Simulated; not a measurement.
Born–Oppenheimer molecular dynamics of Cl2H6OSiSn (11 atoms, charge 0, multiplicity 1). It starts at the highest image of a converged band, a first-order saddle point between two minima.

Computed with an electronic-structure code, RKS PBE0-D4/def2-SVP.

| Quantity | Value |
| --- | --- |
| ensemble | NVE (velocity Verlet) |
| time step | 0.5 fs |
| steps asked | 200 |
| starting velocities drawn for | 300 K |
| seed | 11358 |

Frames 2.5 fs apart, positions in Å, forces in eV/Å.

Velocities at 45 fs (Å/ps):

```
Sn 4.18 0.84 1.72
H -49.88 -4.81 26.18
Cl -0.78 -1.63 -0.81
Cl -0.45 1.69 1.36
H -1.87 21.98 21.34
O -2.81 -3.86 -7.39
Si -8.40 -0.47 -6.18
H -29.43 -23.82 -18.92
H -4.60 -13.17 3.62
H -11.78 -10.37 12.60
H -73.06 4.16 22.67
```

```xyz
11
Properties=species:S:1:pos:R:3:forces:R:3 time_fs=45 energy_less_start_eV=-0.668 T=875
Sn 0.144 0.230 -0.078 0.58 0.59 -0.57
H -2.245 0.471 2.231 -0.13 -0.04 -0.08
Cl 2.123 0.173 -1.304 0.20 -0.37 -0.87
Cl -1.083 1.862 -1.261 0.09 -0.32 0.46
H -0.635 -1.169 0.366 -0.39 -0.37 -0.09
O 1.239 0.727 1.436 0.91 0.98 1.30
Si 2.713 1.548 1.733 -0.88 -0.13 0.35
H 3.978 0.760 1.633 -0.24 -0.27 -0.32
H 2.846 2.809 0.963 -0.07 -0.01 -0.38
H 2.707 2.005 3.154 -0.23 -0.12 0.10
H -1.602 0.790 2.472 0.17 0.06 0.09
11
Properties=species:S:1:pos:R:3:forces:R:3 time_fs=47.5 energy_less_start_eV=-0.665 T=872
Sn 0.155 0.232 -0.074 0.04 0.53 -1.05
H -2.382 0.453 2.291 -0.40 -0.22 -0.18
Cl 2.121 0.169 -1.306 0.27 -0.38 -0.95
Cl -1.084 1.866 -1.258 0.14 -0.36 0.48
H -0.653 -1.128 0.417 -0.45 -0.48 -0.10
O 1.234 0.719 1.421 0.97 1.16 1.73
Si 2.691 1.546 1.718 -0.84 -0.56 1.15
H 3.900 0.693 1.577 -0.04 -0.17 -0.22
H 2.833 2.781 0.958 -0.01 0.46 -0.58
H 2.672 1.974 3.183 -0.12 -0.20 -0.47
H -1.771 0.807 2.534 0.44 0.23 0.19
11
Properties=species:S:1:pos:R:3:forces:R:3 time_fs=50 energy_less_start_eV=-0.674 T=880
Sn 0.165 0.234 -0.070 -0.69 0.06 -1.27
H -2.537 0.426 2.343 0.58 0.39 0.23
Cl 2.120 0.164 -1.311 0.32 -0.40 -1.00
Cl -1.085 1.869 -1.253 0.19 -0.39 0.50
H -0.696 -1.113 0.462 -0.19 -0.13 -0.26
O 1.232 0.716 1.411 0.70 1.17 1.97
Si 2.668 1.544 1.706 -0.42 -0.53 1.08
H 3.818 0.617 1.508 0.05 0.07 -0.08
H 2.818 2.777 0.921 -0.01 0.27 -0.34
H 2.630 1.932 3.185 0.03 -0.12 -0.59
H -1.921 0.833 2.605 -0.55 -0.38 -0.23
11
Properties=species:S:1:pos:R:3:forces:R:3 time_fs=52.5 energy_less_start_eV=-0.651 T=860
Sn 0.176 0.237 -0.067 -1.30 -0.40 -1.31
H -2.665 0.417 2.404 -0.07 -0.05 -0.05
Cl 2.119 0.158 -1.317 0.33 -0.42 -1.02
Cl -1.085 1.872 -1.248 0.23 -0.40 0.51
H -0.750 -1.105 0.491 0.13 0.26 -0.43
O 1.233 0.717 1.409 0.05 0.95 1.97
Si 2.643 1.540 1.696 0.33 -0.23 0.25
H 3.739 0.545 1.434 0.09 0.37 0.08
H 2.803 2.788 0.864 -0.05 -0.25 0.14
H 2.589 1.884 3.155 0.16 0.11 -0.17
H -2.095 0.842 2.666 0.10 0.06 0.05
11
Properties=species:S:1:pos:R:3:forces:R:3 time_fs=55 energy_less_start_eV=-0.551 T=774
Sn 0.185 0.239 -0.065 -1.60 -0.54 -1.32
H -2.797 0.406 2.463 -0.39 -0.33 -0.22
Cl 2.119 0.152 -1.325 0.31 -0.43 -1.00
Cl -1.086 1.874 -1.241 0.26 -0.40 0.51
H -0.797 -1.084 0.494 0.31 0.39 -0.47
O 1.234 0.721 1.415 -0.90 0.54 1.74
Si 2.619 1.536 1.686 1.17 0.02 -0.58
H 3.666 0.495 1.365 0.21 0.56 0.22
H 2.786 2.785 0.815 -0.07 -0.49 0.44
H 2.557 1.842 3.117 0.27 0.36 0.48
H -2.264 0.854 2.729 0.42 0.33 0.20
11
Properties=species:S:1:pos:R:3:forces:R:3 time_fs=57.5 energy_less_start_eV=-0.491 T=722
Sn 0.194 0.241 -0.063 -1.57 -0.35 -1.36
H -2.945 0.381 2.512 0.49 0.46 0.25
Cl 2.119 0.144 -1.334 0.28 -0.43 -0.94
Cl -1.085 1.875 -1.234 0.29 -0.37 0.50
H -0.826 -1.041 0.471 0.26 0.19 -0.37
O 1.231 0.728 1.427 -1.91 0.04 1.43
Si 2.598 1.532 1.675 1.87 0.23 -0.51
H 3.607 0.478 1.308 0.44 0.52 0.29
H 2.764 2.756 0.790 -0.05 -0.26 0.39
H 2.542 1.821 3.103 0.36 0.43 0.60
H -2.415 0.879 2.801 -0.47 -0.46 -0.26
11
Properties=species:S:1:pos:R:3:forces:R:3 time_fs=60 energy_less_start_eV=-0.498 T=728
Sn 0.202 0.243 -0.062 -1.28 0.06 -1.49
H -3.072 0.377 2.573 -0.03 -0.03 -0.03
Cl 2.120 0.137 -1.345 0.23 -0.41 -0.85
Cl -1.084 1.876 -1.226 0.31 -0.33 0.48
H -0.841 -0.988 0.425 0.00 -0.24 -0.17
O 1.222 0.734 1.444 -2.59 -0.36 1.19
Si 2.581 1.528 1.663 2.26 0.35 0.53
H 3.573 0.490 1.268 0.65 0.31 0.28
H 2.740 2.712 0.787 0.00 0.32 0.04
H 2.548 1.825 3.122 0.40 0.31 0.01
H -2.586 0.885 2.861 0.05 0.03 0.02
11
Properties=species:S:1:pos:R:3:forces:R:3 time_fs=62.5 energy_less_start_eV=-0.521 T=749
Sn 0.209 0.245 -0.062 -1.01 0.38 -1.62
H -3.199 0.370 2.631 -0.35 -0.42 -0.25
Cl 2.121 0.128 -1.358 0.18 -0.39 -0.73
Cl -1.083 1.876 -1.217 0.33 -0.27 0.45
H -0.856 -0.949 0.369 -0.24 -0.61 -0.01
O 1.203 0.740 1.466 -2.65 -0.50 1.09
Si 2.568 1.525 1.653 2.38 0.40 1.41
H 3.578 0.521 1.245 0.65 0.12 0.25
H 2.716 2.687 0.786 0.00 0.73 -0.26
H 2.578 1.847 3.142 0.34 0.14 -0.56
H -2.755 0.892 2.923 0.37 0.42 0.23
11
Properties=species:S:1:pos:R:3:forces:R:3 time_fs=65 energy_less_start_eV=-0.654 T=863
Sn 0.216 0.247 -0.063 -1.08 0.27 -1.62
H -3.342 0.347 2.679 0.39 0.51 0.27
Cl 2.123 0.119 -1.371 0.13 -0.36 -0.59
Cl -1.081 1.875 -1.208 0.32 -0.20 0.41
H -0.883 -0.944 0.312 -0.13 -0.55 0.01
O 1.174 0.743 1.492 -2.03 -0.36 1.09
Si 2.561 1.523 1.645 2.30 0.62 1.26
H 3.619 0.560 1.237 0.35 0.10 0.23
H 2.691 2.701 0.772 -0.08 0.45 -0.13
H 2.627 1.878 3.131 0.20 0.03 -0.64
H -2.908 0.916 2.993 -0.37 -0.51 -0.29
11
Properties=species:S:1:pos:R:3:forces:R:3 time_fs=67.5 energy_less_start_eV=-0.807 T=993
Sn 0.222 0.249 -0.064 -1.40 -0.15 -1.51
H -3.467 0.345 2.739 0.00 0.00 -0.01
Cl 2.124 0.109 -1.386 0.08 -0.32 -0.45
Cl -1.079 1.875 -1.197 0.30 -0.13 0.37
H -0.917 -0.970 0.255 0.27 -0.17 -0.06
O 1.137 0.746 1.522 -1.01 -0.04 1.08
Si 2.558 1.522 1.640 1.93 0.83 0.37
H 3.682 0.606 1.242 -0.08 0.13 0.18
H 2.661 2.741 0.752 -0.17 -0.19 0.20
H 2.688 1.911 3.083 0.06 0.04 -0.18
H -3.077 0.919 3.051 0.01 0.00 0.00
11
Properties=species:S:1:pos:R:3:forces:R:3 time_fs=70 energy_less_start_eV=-0.842 T=1024
Sn 0.228 0.252 -0.067 -1.57 -0.51 -1.33
H -3.592 0.342 2.798 -0.30 -0.50 -0.27
Cl 2.126 0.098 -1.402 0.04 -0.28 -0.31
Cl -1.076 1.874 -1.186 0.27 -0.06 0.32
H -0.935 -1.007 0.195 0.59 0.16 -0.08
O 1.097 0.748 1.556 0.06 0.29 0.94
Si 2.559 1.523 1.635 1.20 0.79 -0.41
H 3.740 0.659 1.258 -0.38 0.05 0.07
H 2.622 2.771 0.742 -0.19 -0.57 0.33
H 2.753 1.946 3.026 -0.04 0.13 0.47
H -3.245 0.922 3.110 0.31 0.50 0.26
11
Properties=species:S:1:pos:R:3:forces:R:3 time_fs=72.5 energy_less_start_eV=-0.842 T=1024
Sn 0.233 0.253 -0.070 -1.40 -0.59 -1.06
H -3.730 0.320 2.846 0.29 0.54 0.28
Cl 2.128 0.087 -1.418 0.00 -0.22 -0.17
Cl -1.072 1.873 -1.175 0.22 0.03 0.27
H -0.920 -1.036 0.130 0.63 0.24 -0.03
O 1.057 0.751 1.594 0.95 0.51 0.61
Si 2.563 1.526 1.630 0.28 0.60 -0.26
H 3.777 0.714 1.277 -0.40 -0.19 -0.10
H 2.571 2.768 0.751 -0.14 -0.47 0.14
H 2.816 1.989 2.994 -0.15 0.10 0.61
H -3.400 0.945 3.178 -0.28 -0.54 -0.29
```

Of the whole run (100 fs, mean temperature of the second half 845 K): The conserved energy stayed within 0.067 meV per atom of its start (net change 0.045 meV per atom), so the integration is sound. The kinetic energy rose, since the run started high on the potential surface and went downhill. It ends in pieces (Cl2H4OSiSn + H2), so much of that is their flight and rotation, not heat. A run of 0.1 ps of so small a system gives no equilibrium averages. The orbitals stay closed-shell, which can raise the energy where a bond breaks towards radicals; this wasn't checked here.

The run took 7.2 min on 4 threads of Arm Neoverse V2 (shared host), peak memory 0.36 GiB.
